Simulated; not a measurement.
The gradient vanishes at this geometry of W(O)F3.

```xyz
5

W      0.0587     0.0554     0.0305
O      1.2515     1.0689    -0.6547
F      1.0760    -1.3023     0.7960
F     -1.1789    -1.0970    -0.8136
F     -1.2072     1.2750     0.6417
```
Charge 0, spin multiplicity 2.

Problem. Minimum or saddle, according to PBE/def2-TZVP with def2 ECPs, unrestricted?

Solution. Minimum. Harmonic wavenumbers (cm⁻¹): 72, 156, 195, 213, 281, 634, 674, 676, 1002. At this point <S²> = 0.75. Spin–orbit coupling is left out, which matters for heavy atoms. The multiplicity was held at 2; other spin states were not compared, and one may lie lower.
